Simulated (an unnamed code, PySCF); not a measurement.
H6As3B, singlet, at a GFN2-xTB geometry. Base run: CASSCF(6,5)/STO-3G (PySCF).

PySCF was given this input:
```python
from pyscf import gto, scf, mcscf
import numpy

mol = gto.M(
    atom='''
B    -0.050818   -0.007980   -0.001662
As    1.096638   -0.886613   -1.383479
H     2.171836   -1.328315   -0.411094
H     1.886533    0.359639   -1.732784
As   -0.332792   -0.932531    1.748419
H    -0.440623   -2.318265    1.144199
H    -1.841005   -0.804210    1.758016
As   -0.712958    1.847649   -0.335190
H    -2.152313    1.591500    0.059000
H    -1.049640    1.598913   -1.790785
''',
    basis='sto-3g',
    charge=0,
    spin=0,
    verbose=3,
)

mf = scf.RHF(mol)
mf.kernel()
mc = mcscf.CASSCF(mf, 5, 6)
mc.fix_spin_(ss=0.0)
mc.kernel()
occ = numpy.linalg.eigvalsh(mc.fcisolver.make_rdm1(mc.ci, mc.ncas, mc.nelecas))[::-1]
ss = mc.fcisolver.spin_square(mc.ci, mc.ncas, mc.nelecas)[0]
print('natural occupations', occ.round(4), ' <S^2>', round(ss, 4))
```

Programs used: unnamed code, PySCF; a row that names a program was run with it.

Each row names what was changed in the base input (with any setting that the change needs).

| change | ΔE vs base (mEh) | natural occupations | <S^2> of the state |
|---|---|---|---|
| base | 0.000 | 2.00 1.98 1.98 0.02 0.02 | 0.00 |
| conv_tol = 1e-5 | 0.003 | 2.00 1.98 1.98 0.02 0.02 | 0.00 |
| code = unnamed | ___ | - | - |
| orbitals = fixed (CASCI); correction = SC-NEVPT2 | -118.0 | 2.00 2.00 2.00 0.01 0.00 | 0.00 |
| code = unnamed; correction = SC-NEVPT2, all electrons | ___ | - | - |
| fix_spin_ = off | 0.000 | 2.00 1.98 1.98 0.02 0.02 | 0.00 |
| start = MP2 natural orbitals | -0.490 | 2.00 1.98 1.98 0.03 0.02 | 0.00 |
| solver = newton | 0.000 | 2.00 1.98 1.98 0.02 0.02 | 0.00 |
| active space = 4 electrons, 4 orbitals | 0.626 | 1.98 1.98 0.02 0.02 | 0.00 |
| correction = SC-NEVPT2 | -118.4 | 2.00 1.98 1.98 0.02 0.02 | 0.00 |
| orbitals = fixed (CASCI) | ___ | 2.00 2.00 2.00 0.01 0.00 | 0.00 |

Question: Some entries are withheld; supply them.

Answer: 
- code = unnamed, ΔE vs base (mEh): -10.619
- code = unnamed; correction = SC-NEVPT2, all electrons, ΔE vs base (mEh): -127.8
- orbitals = fixed (CASCI), ΔE vs base (mEh): 24.576

Active orbitals are taken around the Fermi level unless the row says otherwise; CASSCF can end in different local minima, and two programs can end on different orbitals. State-averaged rows give the lowest state.
